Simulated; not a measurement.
**1,2-elimination**

Start structure (C2H8OSi, singlet), relaxed at PBE0-D4/def2-TZVP:

Si1  (-0.362, 0.861, 0.515)
O2  (-0.698, -0.715, 0.854)
C3  (0.246, -1.745, 0.702)
C4  (-0.042, 1.148, -1.299)
H5  (0.836, 0.597, -1.644)
H6  (-1.550, 1.623, 0.969)
H7  (0.841, 1.288, 1.290)
H8  (1.192, -1.507, 1.206)
H9  (0.457, -1.947, -0.354)
H10  (-0.160, -2.654, 1.149)
H11  (-0.900, 0.841, -1.903)
H12  (0.140, 2.210, -1.484)
(Å)

The step: C₂H₈OSi (CO[SiH2]C) → CH₄Si ([CH2][SiH2]) + CH₄O ([CH3][OH]) (still joined by a long Si–O bond); bonds formed: O2–H5; bonds broken: C4–H5; bonds weakened to dative contacts: Si1–O2. Program: an electronic-structure code. Basis: def2-TZVPP and def2-QZVPP. Cores are frozen in the correlated methods. Extrapolation: Hartree–Fock as exp(−7.88 √X), correlation as X^−2.97. Energies below are by CCSD(T) at an estimated basis limit (MP2 extrapolated from triple and quadruple zeta, plus CCSD(T) − MP2 in triple zeta).

(1) What are the electronic barrier and the energy of the step, from the start structure to the end structure? (Judge from chemistry; the value comes from the calculation.)

T1 diagnostic: at most 0.014.

Answers

(1) By the calculation: Barrier 3.112 eV; step energy 3.015 eV (uphill); reverse barrier, their difference, 0.097 eV. Barrier and step energy count from the start structure, the reverse barrier from the end structure.

The saddle point: One imaginary mode of 360i cm⁻¹.
```
  pair  start (Å)  saddle (Å)  end (Å)
 O2–H5       3.21        1.05     0.97
Si1–O2       1.65        1.91     2.12
 C4–H5       1.09        1.90     2.60
```

Zero-point energy (harmonic, PBE0-D4): ZPE is 2.613 eV at the start and 2.506 eV at the saddle, so the barrier goes from 3.112 to 3.005 eV.

Labels in which every atom is bracketed show which atoms are joined, not bond orders.

For scale, one of the runs: CCSD(T)/def2-TZVPP, 247 basis functions, launched by `dft run in.yaml --threads 4 --pin off --events-out ev --progress --plain --max-ram 9574MiB`. Hardware: 4 CPU threads of an Arm Neoverse V2, shared host. Wall time 98 s; peak host memory 5.1 GiB.
